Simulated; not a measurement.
Hf(C5H4Me)Me3 (C₉H₁₆Hf), 26 atoms. Hardware: 2 threads of AMD EPYC 7R13 on a shared host and a share (18 GiB) of an NVIDIA H100 80GB HBM3.

In the def2 sets Hf takes a core potential; there is no spin–orbit coupling. Correlated methods freeze 9 core orbitals; core or outer-core shells of Hf are correlated, in sets that lack core-valence functions. Single mean-field runs in def2-TZVP are fitted with def2-universal-jkfit.

Task: How many basis functions does each of these runs have, and roughly what does it cost? PBE-D4/def2-TZVP, charge 0 triplet at the geometry of the charge 0 singlet, energy, from earlier orbitals; r2SCAN-D4/def2-SVP, charge 0 singlet, relaxation, 5 steps; PBE-D4/def2-SVP, charge 0 singlet, energy with a search over starts; PBE0-D4/def2-TZVP, charge 0 singlet, energy, from earlier orbitals; PBE-QIDH/def2-TZVP, charge -1 doublet at the geometry of the charge 0 singlet, energy, from earlier orbitals; B2PLYP/def2-TZVP, charge 0 singlet, energy, from earlier orbitals; r2SCAN-D4/def2-SVP, charge -1 doublet, relaxation, 17 steps; PBE0-D4/def2-SVP, charge 0 singlet, energy, from earlier orbitals; PBE0-D4/def2-TZVP, charge -1 doublet at the geometry of the charge 0 singlet, energy; PBE-QIDH/def2-TZVP, charge 1 doublet at the geometry of the charge 0 singlet, energy, from earlier orbitals; PBE0-D4/def2-TZVP, charge 0 triplet at the geometry of the charge 0 singlet, energy; PBE0-D4/def2-TZVP, charge -1 doublet, energy, from earlier orbitals.

Result: Other jobs shared the machine, so times can vary by a factor of up to 3.

```csv
run,functions,fitting or Cholesky vectors,wall time,peak host memory (GiB)
"PBE0-D4/def2-TZVP, charge 0 singlet, energy, from earlier orbitals",415,1190,9 s,0.83
"PBE0-D4/def2-TZVP, charge -1 doublet, energy, from earlier orbitals",415,1190,11 s,0.9
"B2PLYP/def2-TZVP, charge 0 singlet, energy, from earlier orbitals",415,1190,12 s,1.6
"PBE-D4/def2-SVP, charge 0 singlet, energy with a search over starts",238,2664,13 s,0.88
"PBE-QIDH/def2-TZVP, charge 1 doublet at the geometry of the charge 0 singlet, energy, from earlier orbitals",415,1190,15 s,1.7
"PBE-QIDH/def2-TZVP, charge -1 doublet at the geometry of the charge 0 singlet, energy, from earlier orbitals",415,1190,16 s,1.7
"PBE0-D4/def2-SVP, charge 0 singlet, energy, from earlier orbitals",238,2697,17 s,0.87
"PBE0-D4/def2-TZVP, charge -1 doublet at the geometry of the charge 0 singlet, energy",415,1190,19 s,0.97
"r2SCAN-D4/def2-SVP, charge 0 singlet, relaxation, 5 steps",238,2664,26 s,0.9
"PBE0-D4/def2-TZVP, charge 0 triplet at the geometry of the charge 0 singlet, energy",415,1190,26 s,0.97
"PBE-D4/def2-TZVP, charge 0 triplet at the geometry of the charge 0 singlet, energy, from earlier orbitals",415,1190,30 s,0.95
"r2SCAN-D4/def2-SVP, charge -1 doublet, relaxation, 17 steps",238,2664,91 s,0.96
```
